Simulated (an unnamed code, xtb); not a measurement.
## C4H8GeOS: which of two isomers lies lower

We compare I, `C[C@@H]1C(=O)[CH2][Ge@H]1[SH]`, a singlet, with II, `C[C@@H]1[S][GeH2][CH2]C1=O`, a singlet. Both are isolated molecules in the gas phase, relaxed with PBE0-D3(BJ)/def2-SVP; the shapes shown needn't be the lowest conformers.

I (Å):

```xyz
15

C     0.6631   -0.7357   -2.7381
C    -0.2867   -0.7848   -1.5670
C    -0.2211    0.3707   -0.5685
C    -0.7785   -0.1931    0.7339
Ge   -0.1984   -1.9586    0.0356
O     0.3606    1.4115   -0.7264
S    -1.6849   -3.6094   -0.0075
H     1.7087   -0.6843   -2.4003
H     0.4762    0.1619   -3.3480
H     0.5536   -1.6190   -3.3835
H    -1.3409   -0.8903   -1.8882
H    -1.8806   -0.1816    0.7402
H    -0.3879    0.2758    1.6454
H     1.1889   -2.4385    0.4878
H    -1.4090   -4.0433    1.2420
```

II (Å):

```xyz
15

C    -0.5883    1.0443   -0.3086
C     0.3122   -0.0863   -0.7832
C    -1.2539   -2.0771   -0.3834
C     0.0533   -1.3974   -0.0362
Ge   -1.4089   -1.9785   -2.3369
O     0.8518   -1.8517    0.7414
S     0.1580   -0.3964   -2.5941
H    -0.3456    1.9735   -0.8431
H    -1.6502    0.8240   -0.4965
H    -0.4520    1.2189    0.7710
H     1.3685    0.1619   -0.6071
H    -0.9901   -3.2726   -3.0503
H    -2.7985   -1.5252   -2.8176
H    -1.2663   -3.0948    0.0266
H    -2.0895   -1.5074    0.0542
```

Quicker runs give these differences E(II) − E(I): GFN2-xTB −70.5 kJ/mol; HF/STO-3G −93.4 kJ/mol (at GFN2-xTB geometries); r2SCAN-D4/def2-SVP −43.1 kJ/mol (at GFN2-xTB geometries).

Estimate E(II) − E(I) at the level CCSD(T)/def2-SVP + ΔMP2/def2-TZVPP.

Calculated at CCSD(T)/def2-SVP + ΔMP2/def2-TZVPP: E(II) − E(I) = −39.8 kJ/mol, so structure II lies lower.

The same difference at several levels:

```csv
level,geometry,E(II) − E(I) (kJ/mol),departure from the last row (kJ/mol),"job, with rough time for the two"
GFN2-xTB,GFN2-xTB,−70.5,−30.7,optimisation
HF/STO-3G,GFN2-xTB,−93.4,−53.6,"single point, 0.66 s"
r2SCAN-D4/def2-SVP,GFN2-xTB,−43.1,−3.3,"single point, 5.5 s"
PBE0-D3(BJ)/def2-SVP,PBE0-D3(BJ)/def2-SVP,−42.0,−2.2,"optimisation, 91 s"
HF/def2-SVP,PBE0-D3(BJ)/def2-SVP,−44.1,−4.3,part of the CCSD(T) run
MP2/def2-SVP,PBE0-D3(BJ)/def2-SVP,−47.3,−7.5,part of the CCSD(T) run
CCSD(T)/def2-SVP,PBE0-D3(BJ)/def2-SVP,−47.2,−7.5,single point
CCSD(T)/def2-SVP + ΔMP2/def2-TZVPP,PBE0-D3(BJ)/def2-SVP,−39.8,,"single point, 2.5 min"
```

As drawn, II has 1 C–S, 1 Ge–H in place of 1 C–Ge, 1 S–H. Structure I has a 4-membered ring, II a 5-membered ring.

The levels shown agree on the order. The largest departure from CCSD(T)/def2-SVP + ΔMP2/def2-TZVPP is that of HF/STO-3G, 53.6 kJ/mol. The last row adds to CCSD(T) the change of the MP2 difference between the two basis sets, here +7.5 kJ/mol.

With thermal terms from frequencies at re-optimised GFN2-xTB minima (ideal gas, soft modes damped towards free rotors, one conformer each, 298.15 K, 1 atm): on the last row, ΔE + ΔZPE = −33.0, ΔH = −36.3, ΔG = −28.0 kJ/mol.

The correlated steps freeze 19 core orbitals; the filled d shell of Ge is correlated, in a basis made for valence electrons. Programs: unnamed code, xtb 6.7.1; the last row on 4 threads of Arm Neoverse V1 on a shared host.

Wall times with 15 atoms in the input: unnamed code (10 runs), 0.32 to 61 s each. They ran on 4 threads of Arm Neoverse V1. Each time covers all that its run computed. The machines were shared, so the times are rough. The unnamed code was a development build.
